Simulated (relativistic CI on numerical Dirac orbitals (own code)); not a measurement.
## Calculated levels, Am XXXIX

Calculated at this level of theory: Dirac-Coulomb-Breit CI, KLI orbitals optimised for each configuration, model QED (radiative potential, 1s self-energy scaled to tabulated hydrogen-like ionisation energies), unscaled Slater integrals (own radial code, finite nucleus).

Configuration list (outside the closed core [Ar] 3d10): 4s2 4p6 4d10 4f11, 4s2 4p6 4d9 4f12, 4s2 4p6 4d10 4f10 5s, 4s2 4p6 4d8 4f13, 4s2 4p6 4d10 4f9 5s2, 4s2 4p6 4d10 4f10 5p, 4s2 4p5 4d10 4f12, 4s2 4p6 4d10 4f9 5s 5p, 4s2 4p6 4d10 4f10 5d, 4s2 4p6 4d10 4f9 5p2, 4s2 4p6 4d9 4f11 5s, 4s2 4p6 4d9 4f10 5s2, 4s 4p6 4d10 4f12, 4s2 4p4 4d10 4f13, 4s2 4p6 4d10 4f10 6s, 4s2 4p5 4d9 4f13, 4p6 4d10 4f13, 4s 4p6 4d9 4f13, 4s 4p6 4d10 4f11 5s, 4s 4p5 4d10 4f13, 4p6 4d10 4f12 5s. Levels of other configurations are missing.

The lowest level is 4s2 4p6 4d10 4f11 4I°_15/2, with 82 % of that term; Hund's rules for 4s2 4p6 4d10 4f11 give 4I° with J = 15/2, in agreement.

```
No.      Configuration  Term     J  E (cm⁻¹)    %  Next component (%)   jj configuration (%)
  1  4s2 4p6 4d10 4f11   4I°  15/2         0   82              17 2K°           4f7/2^5 (94)
  2  4s2 4p6 4d10 4f11   2G°   9/2     36849   45              35 4F°           4f7/2^5 (99)
  3  4s2 4p6 4d10 4f11   2H°  11/2     50235   53              34 4G°           4f7/2^5 (93)
  4  4s2 4p6 4d10 4f11   2P°   3/2     59139   38              35 2D°           4f7/2^5 (98)
  5  4s2 4p6 4d10 4f11   2D°   5/2    101868   58              18 4F°           4f7/2^5 (90)
  6  4s2 4p6 4d10 4f11   4I°  13/2    106827   94               5 2K°   4f5/2^5 4f7/2^6 (98)
  7  4s2 4p6 4d10 4f11   2F°   7/2    124322   43              16 4D°           4f7/2^5 (87)
  8  4s2 4p6 4d10 4f11   2H°   9/2    140461   38              35 4F°   4f5/2^5 4f7/2^6 (98)
  9  4s2 4p6 4d10 4f11   4G°  11/2    150582   45              32 4I°   4f5/2^5 4f7/2^6 (91)
 10  4s2 4p6 4d10 4f11   4F°   7/2    154070   59              34 2G°   4f5/2^5 4f7/2^6 (98)
 11  4s2 4p6 4d10 4f11   4S°   3/2    158837   49              24 2D°   4f5/2^5 4f7/2^6 (98)
 12  4s2 4p6 4d10 4f11   2K°  15/2    163522   65              19 2L°   4f5/2^5 4f7/2^6 (91)
 13  4s2 4p6 4d10 4f11   4G°   9/2    175579   69              16 4F°   4f5/2^5 4f7/2^6 (96)
 14  4s2 4p6 4d10 4f11   2D°   5/2    184005   48              30 4F°   4f5/2^5 4f7/2^6 (91)
 15  4s2 4p6 4d10 4f11   2P°   1/2    191880   81              19 4D°   4f5/2^5 4f7/2^6 (99)
 16  4s2 4p6 4d10 4f11   2I°  13/2    199293   60              39 2K°   4f5/2^5 4f7/2^6 (96)
 17  4s2 4p6 4d10 4f11   2I°  11/2    207606   47              46 2H°   4f5/2^5 4f7/2^6 (94)
 18  4s2 4p6 4d10 4f11   4D°   3/2    210699   38              35 2D°   4f5/2^5 4f7/2^6 (92)
 19  4s2 4p6 4d10 4f11   4D°   7/2    214135   68              12 4G°   4f5/2^5 4f7/2^6 (90)
 20  4s2 4p6 4d10 4f11   4G°   5/2    214399   39              30 2F°   4f5/2^5 4f7/2^6 (96)
 21  4s2 4p6 4d10 4f11   2L°  17/2    215387  100                      4f5/2^5 4f7/2^6 (100)
 22  4s2 4p6 4d10 4f11   4I°  11/2    235350   57              28 2H°   4f5/2^4 4f7/2^7 (92)
 23  4s2 4p6 4d10 4f11   2H°   9/2    245720   43              21 4I°   4f5/2^5 4f7/2^6 (61)
 24  4s2 4p6 4d10 4f11   2G°   9/2    259196   35              28 2H°   4f5/2^4 4f7/2^7 (66)
 25  4s2 4p6 4d10 4f11   2G°   7/2    275024   62              23 4G°   4f5/2^4 4f7/2^7 (66)
 26  4s2 4p6 4d10 4f11   4F°   5/2    284033   43              39 2D°   4f5/2^4 4f7/2^7 (97)
 27  4s2 4p6 4d10 4f11   2P°   3/2    287660   30              28 4F°   4f5/2^4 4f7/2^7 (93)
 28  4s2 4p6 4d10 4f11   2K°  13/2    295141   56              39 2I°   4f5/2^4 4f7/2^7 (94)
 29  4s2 4p6 4d10 4f11   2G°   7/2    306212   70              21 4G°   4f5/2^5 4f7/2^6 (59)
 30  4s2 4p6 4d10 4f11   2L°  15/2    321279   80              19 2K°   4f5/2^4 4f7/2^7 (97)
 31  4s2 4p6 4d10 4f11   2D°   3/2    322309   40              28 4D°   4f5/2^4 4f7/2^7 (94)
 32  4s2 4p6 4d10 4f11   4D°   5/2    326398   40              27 4G°   4f5/2^4 4f7/2^7 (92)
 33  4s2 4p6 4d10 4f11   2F°   7/2    329165   58              21 4G°   4f5/2^4 4f7/2^7 (90)
 34  4s2 4p6 4d10 4f11   4D°   1/2    330170   81              19 2P°   4f5/2^4 4f7/2^7 (99)
 35  4s2 4p6 4d10 4f11   2H°  11/2    336199   51              45 2I°   4f5/2^4 4f7/2^7 (99)
 36  4s2 4p6 4d10 4f11   2H°   9/2    364105   38              34 2G°   4f5/2^3 4f7/2^8 (69)
 37  4s2 4p6 4d10 4f11   2F°   5/2    364181   83              13 2D°   4f5/2^5 4f7/2^6 (86)
 38  4s2 4p6 4d10 4f11   2G°   9/2    392127   59              30 2H°   4f5/2^4 4f7/2^7 (66)
 39  4s2 4p6 4d10 4f11   2D°   3/2    431927   57              17 4D°   4f5/2^3 4f7/2^8 (94)
 40  4s2 4p6 4d10 4f11   2F°   7/2    479758   86              11 2G°   4f5/2^4 4f7/2^7 (94)
 41  4s2 4p6 4d10 4f11   2F°   5/2    481859   68              14 4G°   4f5/2^3 4f7/2^8 (90)
 42        4f10(5I) 5s    6I  17/2   2009883   62               31 4K        4f7/2^4 5s (91)
 43        4f10(5I) 5s    4I  15/2   2030759   42               21 2K        4f7/2^4 5s (93)
 44        4f10(3G) 5s    4G  11/2   2066271   47               23 6F        4f7/2^4 5s (94)
 45        4f10(3P) 5s    4P   5/2   2078946   26               24 2D        4f7/2^4 5s (97)
```

Energies count from the lowest computed level; ° marks odd parity. Percentages are summed over parent terms; the parents shown are those of the largest component, closed shells are left out there. Filled j subshells are mostly left out of the jj labels.

The mean weight of the leading LS term, summed over parents, in these 45 levels is 56 %, and that of the leading jj configuration (from the same eigenvectors) 90 %, so the LS labels are nominal.

At this charge energies of transitions that change n are usually good to better than 1 %, and those within a shell (Δn = 0) to a few per cent. Terms inside the open d or f shell come out too wide with unscaled integrals, by 10 to 20 % near the neutral atom and by less at high charge.

LS names give the leading component of a level, which can be under half, so a name can repeat, a term be missing and a line seem to break the LS rules.

Time and hardware: the calculation behind this took 16 s on one thread (processor not recorded).
